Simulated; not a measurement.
A set of 12 reactions (group exchange), with CCSD(T)/CBS values in kJ/mol:

| reaction | ΔE |
| --- | --- |
| `C=C(Cl)BOC` + CH₃SH → `COBCS` + `C=CCl` | 18.3 |
| `N=C[SiH2]F` + `C=C` → `C=C[SiH2]C=N` + H–F | 128.6 |
| `CB[SiH2]O` + `C[SiH2]F` → `CB[SiH](C)F` + `O[SiH3]` | 1.9 |
| `C#CBF` + `CBF` → `C#CB(C)F` + `BF` | 1.3 |
| `C[CH2][AlH2]` + `OC=S` → `CC(O)=S` + `[CH3][AlH2]` | -67.1 |
| `C[CH2][GaH][NH2]` + `[SiH3]I` → `CC[SiH2]I` + `[NH2][GaH2]` | -14.9 |
| `O=CCC(F)(F)F` + `CNC` → `CNCC(F)(F)F` + `CC=O` | -17.5 |
| `C#[C][AlH][GeH3]` + `CF` → `F[CH2][AlH][GeH3]` + `C#C` | 88.8 |
| `C[S][SnH3]` + `CSC` → `CS[CH2][SnH3]` + CH₃SH | 73.3 |
| `[F][AlH][SeH]` + CH₃OH → `OC[SeH]` + `[F][AlH2]` | 162.7 |
| `BC(=C)[SiH2]C` + `[SiH3]S` → `C[SiH2][SiH2]S` + `BC=C` | -2.1 |
| `BO[SiH2]SC` + `C=[CH][SnH3]` → `B[C](=C)[SnH3]` + `CS[SiH2]O` | 108.2 |

Program: an electronic-structure code. Geometries: PBE0-D4/def2-TZVP. ΔE: electronic, gas phase. CBS: MP2 limit from def2 TZ/QZ plus the TZ coupled-cluster correction, frozen cores. This one scheme is used for every species. Functionals use def2-TZVPP. def2 core potentials past Kr. For Ga, Ge, I, Se, Sn outer-core shells are correlated without core-valence functions, which leaves a few kJ/mol of doubt a bond. Scalar relativity is left out up to krypton. Each species was taken in one conformer, which may not be the lowest.

**Question.** Give the mean, mean absolute and largest difference (level minus CCSD(T)/CBS, kJ/mol) for: PBE-D4, PBE0-D4, ωB97X-V, ωB97M-V, B2PLYP, PBE0, HF/def2-TZVPP, SCS-MP2/def2-TZVPP, CCSD(T)/def2-TZVPP, HF/def2-QZVPP, SCS-MP2/def2-QZVPP, HF/CBS(def2), MP2/CBS(def2), CCSD/CBS(def2). (An estimate is asked.)

**Answer.** The calculation gave: 
```tsv
level	mean	mean absolute	largest
PBE-D4	-3.4	4.9	-13.7
PBE0-D4	-2.4	3.5	-10.4
ωB97X-V	-0.9	2.5	-6.1
ωB97M-V	-0.7	2.8	-7.2
B2PLYP	1.2	2.4	10.5
PBE0	-1.5	3.1	-10.5
HF/def2-TZVPP	5.1	7.3	25.6
SCS-MP2/def2-TZVPP	1.2	3.1	7.9
CCSD(T)/def2-TZVPP	-0.3	1.7	-4.4
HF/def2-QZVPP	5.4	7.6	27.3
SCS-MP2/def2-QZVPP	1.4	2.4	7.5
HF/CBS(def2)	5.4	7.7	27.5
MP2/CBS(def2)	0.4	2.1	6.3
CCSD/CBS(def2)	0.7	0.8	3.7
```

The largest T1 diagnostic in the set is 0.018, for `OC=S` (customary mark 0.02).

CCSD(T)/CBS is a level of theory with its own doubt, and the functionals carry their triple-zeta basis error, so these figures describe this set and don't rank the functionals.

Wall-clock times of runs on species here (2 to 14 atoms): PBE-D4/def2-TZVPP single point (47 runs), 0.2 to 4.7 s each on 2 to 4 threads, plus one NVIDIA H100 GPU for one of the runs; wB97X-V/def2-TZVPP single point (47 runs), 0.4 to 15 s each on 2 to 4 threads, plus one NVIDIA H100 GPU for one of the runs; PBE0-D4/def2-TZVP relaxation (47 runs), 0.76 to 77 s each on 2 to 4 threads, plus one NVIDIA H100 GPU for one of the runs; PBE0-D4/def2-TZVP vibrational analysis (38 runs), 1.2 s to 5.9 min each on 2 to 4 threads, plus one NVIDIA H100 GPU for one of the runs. They ran on various AMD EPYC, Arm Neoverse and Intel Xeon processors (where recorded). Some hosts and some GPUs were shared, and the program was a development build.
